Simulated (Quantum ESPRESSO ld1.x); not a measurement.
The numbers below are computed, except where a source is named.
Species: Po19+. Configuration: [Kr] 4d10 4f14 5s2 5p1 5f2 (not the ground configuration).

Code: ld1.x of Quantum ESPRESSO 7.5. Model: scalar-relativistic Kohn-Sham, LDA (Slater exchange, Perdew-Wang correlation), spin-polarised, spherical densities, point nucleus; open shells are filled with parallel spins first.

Energy parts (hartree):
part                      energy
total                 -22035.933
kinetic                25108.350
electron-nucleus      -54117.952
Hartree                 7347.715
exchange-correlation    -374.046

Orbitals (lengths in bohr, moments of r in powers of bohr; r(max) is where P^2 peaks):
| orbital | occ. | eigenvalue (hartree) | r(max) | <r^2> | <r> | <1/r> |
|---|---|---|---|---|---|---|
| 1s up | 1 | -3442.55 | 0.009478 | 0.0003355 | 0.01554 | 105.3 |
| 1s down | 1 | -3442.54 | 0.009478 | 0.0003355 | 0.01554 | 105.3 |
| 2s up | 1 | -634.889 | 0.05526 | 0.005073 | 0.06538 | 24.75 |
| 2s down | 1 | -634.882 | 0.05526 | 0.005073 | 0.06538 | 24.75 |
| 2p up | 3 | -544.088 | 0.04622 | 0.004358 | 0.05967 | 21.54 |
| 2p down | 3 | -544.079 | 0.04622 | 0.004358 | 0.05967 | 21.54 |
| 3s up | 1 | -166.174 | 0.1558 | 0.03256 | 0.1687 | 9.170 |
| 3s down | 1 | -166.152 | 0.1558 | 0.03256 | 0.1687 | 9.170 |
| 3p up | 3 | -140.325 | 0.1564 | 0.03392 | 0.1710 | 8.245 |
| 3p down | 3 | -140.303 | 0.1564 | 0.03392 | 0.1710 | 8.246 |
| 3d up | 5 | -114.811 | 0.1274 | 0.02808 | 0.1549 | 7.727 |
| 3d down | 5 | -114.792 | 0.1273 | 0.02807 | 0.1549 | 7.727 |
| 4s up | 1 | -50.6539 | 0.3489 | 0.1534 | 0.3688 | 3.977 |
| 4s down | 1 | -50.6307 | 0.3489 | 0.1534 | 0.3688 | 3.977 |
| 4p up | 3 | -42.1444 | 0.3688 | 0.1756 | 0.3933 | 3.567 |
| 4p down | 3 | -42.1200 | 0.3688 | 0.1754 | 0.3932 | 3.568 |
| 4d up | 5 | -32.5627 | 0.3731 | 0.1933 | 0.4099 | 3.225 |
| 4d down | 5 | -32.5341 | 0.3731 | 0.1929 | 0.4095 | 3.227 |
| 4f up | 7 | -22.0170 | 0.3306 | 0.2028 | 0.4155 | 2.877 |
| 4f down | 7 | -21.9794 | 0.3305 | 0.2016 | 0.4144 | 2.882 |
| 5s up | 1 | -20.8736 | 0.7255 | 0.6273 | 0.7509 | 1.849 |
| 5s down | 1 | -20.7194 | 0.7231 | 0.6226 | 0.7479 | 1.860 |
| 5p up | 1 | -18.0474 | 0.7896 | 0.7443 | 0.8170 | 1.666 |
| 5p down | 0 | -17.8698 | 0.7866 | 0.7392 | 0.8139 | 1.675 |
| 5f up | 2 | -11.1251 | 0.9902 | 1.205 | 1.031 | 1.261 |
| 5f down | 0 | -10.9249 | 0.9868 | 1.209 | 1.032 | 1.260 |

The highest occupied level is 5f up at -302.73 eV. The configuration is held as typed, so some empty levels lie below it. Summed over all electrons, <r^2> = 11.11 bohr^2, which gives a Langevin (diamagnetic) susceptibility term of -8.8 x 10^-6 cm^3/mol. The density falls to 0.001 e/bohr^3 at r = 2.08 bohr.

The calculation behind this took 0.78 s on one thread of Intel Xeon at 2.6 GHz. The host was shared with other jobs, which can slow a run.
